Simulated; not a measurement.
Results at the PBE0-D4/def2-TZVP geometry: size of the dipole moment (PBE/def2-TZVPP) 0.49 D; LUMO energy (PBE/def2-TZVPP) -1.03 eV; HOMO–LUMO gap (PBE/def2-TZVPP) 3.96 eV.

Problem. Which molecule gave them?
A. `COC#CO[SiH3]`
B. `S=CCB1C[SiH2]1`
C. `C1[SiH2][SiH2][Te]1`
D. `[SiH3]C1B[SiH2]1`

Solution. A. The others give `S=CCB1C[SiH2]1`: 2.99, -2.90, 2.24; `C1[SiH2][SiH2][Te]1`: 0.86, -2.07, 3.15; `[SiH3]C1B[SiH2]1`: 0.64, -2.91, 2.91.

Wall time of a run on species here: PBE0-D4/def2-TZVP vibrational analysis, 4 min. It ran on 2 threads of Arm Neoverse V1. Shared host; development build.
